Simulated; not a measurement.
Molecule: BeH₂ (charge 0, triplet). 
Structure (B3LYP-D3(BJ)/def2-TZVP minimum search):
```xyz
3

Be    -0.4005    -0.1824     0.0842
H      1.0134     0.0764     0.2170
H      0.5886     0.6533    -0.5538
```
Charge 0, spin multiplicity 3.

Parts of the frozen-core correlation energy in def2-SVP (hartree). Frozen orbitals: 1; correlated occupied orbitals by spin: 3 and 1; virtual: 15 and 17.

| term | value |
|---|---|
| reference (HF) | -15.63760 |
| MP2 opposite-spin | (withheld) |
| MP2 same-spin | (withheld) |
| CCSD correlation | -0.04755 |
| (T) | -0.00053 |
| CCSDT minus CCSD(T) | -0.00021 |
| CCSDT(Q) minus CCSD(T) | -0.00021 |
| T1 diagnostic | 0.009 |
| largest doubles amplitude | (withheld) |
| <S^2> of the reference | 2.001 |

Complete the blanks.


- MP2 opposite-spin, value: -0.03134
- MP2 same-spin, value: -0.00451
- largest doubles amplitude, value: 0.038
